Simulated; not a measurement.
Isolated molecules relaxed with PBE0-D4/def2-TZVP; ΔE leaves out vibrations. CCSD(T)/CBS adds triple-zeta CCSD(T) − MP2 to the extrapolated MP2 energy (def2 sets, frozen cores). This one scheme is used for every species. DFT in def2-TZVPP. B3LYP here is the variant with VWN-RPA as its local correlation; programs differ in this. One conformer a species, not always the lowest.

`F[SiH2]CC[SiH3]` + H₂ → `[SiH3]CC[SiH3]` + H–F  (hydrogenolysis of the Si–F bond)

`F[SiH2]CC[SiH3]`:

```xyz
14

F     0.256   -2.549   -0.764
Si    0.899   -1.652    0.401
C    -0.373   -0.422    0.985
C    -1.037    0.429   -0.106
Si    0.079    1.673   -0.970
H     1.289   -2.561    1.509
H     2.107   -0.999   -0.163
H     0.117    0.215    1.733
H    -1.133   -0.989    1.536
H    -1.483   -0.214   -0.872
H    -1.868    1.001    0.323
H     0.781    2.512    0.040
H    -0.739    2.555   -1.844
H     1.106    1.000   -1.809
```

H₂:

Cartesian coordinates in Å:
```
H 0.052 0.125 -0.348
H -0.052 -0.125 0.348
```

`[SiH3]CC[SiH3]`:

```xyz
14

Si    1.879   -1.295    0.162
C     0.737    0.166   -0.136
C    -0.736   -0.164    0.143
Si   -1.879    1.294   -0.166
H     1.490   -2.429   -0.721
H     3.298   -0.941   -0.114
H     1.767   -1.747    1.576
H     0.867    0.501   -1.171
H     1.070    1.000    0.493
H    -0.866   -0.493    1.180
H    -1.067   -1.002   -0.480
H    -1.766    1.734   -1.584
H    -1.494    2.436    0.707
H    -3.298    0.939    0.111
```

H–F:

```xyz
2

F    -0.320    0.126   -0.306
H     0.320   -0.126    0.306
```

Task: Is it downhill or uphill in electronic energy at CCSD(T)/CBS, and by how much? (An estimate is asked.)

Result: Computed: Uphill: ΔE = +110.8 kJ/mol.

Task: What do these levels give: PBE0-D4, B3LYP-D4, PBE, B3LYP, HF/def2-TZVPP, SCS-MP2/def2-QZVPP? (Best estimate.)

Result: the program gave: PBE0-D4 104.3, B3LYP-D4 115.1, PBE 102.9, B3LYP 111.0, HF/def2-TZVPP 111.1, SCS-MP2/def2-QZVPP 114.9 kJ/mol.

Largest T1 diagnostic among the species: 0.011.

The D4 term adds +4.1 kJ/mol with B3LYP and +2.3 kJ/mol with PBE0; it sums over pairs of atoms, weighted by their polarisabilities, and B3LYP, whose exchange is more repulsive, gets the larger term.

Wall-clock times of runs on species here (2 to 14 atoms): CCSD(T)/def2-QZVPP single point (2 runs), 0.15 to 0.75 s each on 2 threads; PBE0-D4/def2-TZVPP single point (4 runs), 0.05 to 2.9 s each on 2 to 4 threads; PBE0-D4/def2-TZVP vibrational analysis (3 runs), 0.15 to 87 s each on 2 to 4 threads; PBE0-D4/def2-TZVP relaxation (4 runs), 0.15 to 17 s each on 2 to 4 threads; MP2/def2-QZVPP single point (2 runs), 12 to 23 s each on 4 threads; CCSD(T)/def2-TZVPP single point (4 runs), 0.1 s to 2.9 min each on 2 to 4 threads. They ran on AMD EPYC 7B13 or AMD EPYC 9R45 (where recorded). Some hosts were shared with other jobs. The program was a development build.
